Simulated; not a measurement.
PBE against PBE0 for [WCl5]+ (SMILES [Cl][W+]([Cl])([Cl])([Cl])[Cl]), multiplicity 1. Each level is taken at its own relaxed geometries (where no basis is named, def2-TZVP with def2 ECPs; DFT functionals carry a dispersion term only where D3 is named).

The structure compared is the lowest at PBE0 among those that both levels reach and that pass the checks made (modes over 15 cm⁻¹, clear bonding, no singlet with degenerate open orbitals and, where defined, T1 under 0.022 for singlets or 0.03 for open shells and <S²> within 0.1 of the pure value). Its geometry at PBE0:

```xyz
6

W      0.0000     0.0000     0.0000
Cl     1.8483    -0.4055    -1.1264
Cl     0.8968    -0.9651     1.8186
Cl    -0.8965     0.9652    -1.8187
Cl    -1.6278    -1.4830     0.0155
Cl    -0.2209     1.8885     1.1109
```
Charge +1, spin multiplicity 1.

```csv
quantity,PBE,PBE0,PBE − PBE0
mean Cl–W bond (Å),2.242,2.220,+0.022
highest mode (cm⁻¹),433,453,-20
harmonic zero-point energy (kcal/mol),4.38,4.57,-0.19
```

The ab initio and DFT runs are restricted. Only some starts were tried; other isomers or loose complexes may lie lower. Modes are matched by rank, not by symmetry. 

PBE0 is itself an approximate functional, so these are differences between two approximations. Differences are taken before rounding.
Like structures have the same bonds, angles within 12° and torsions within 30°; open shells and d-metal species must also agree within 0.045 Å and 12 % in the top mode, and such a diatomic may not be both longer by over 0.015 Å and stiffer by over 3 % at one level, to screen out the grossest mismatches of electronic state.
Spin–orbit coupling is left out, which matters for heavy atoms.
Bonds are judged by distance (1.2 times the sum of covalent radii, 1.32 for bridging hydrogen, 1.5 where pieces are held stiffly; atoms across a flat four-ring of two O, N, S or halogen bridges, and doubly bridged s-block atoms, are not joined).
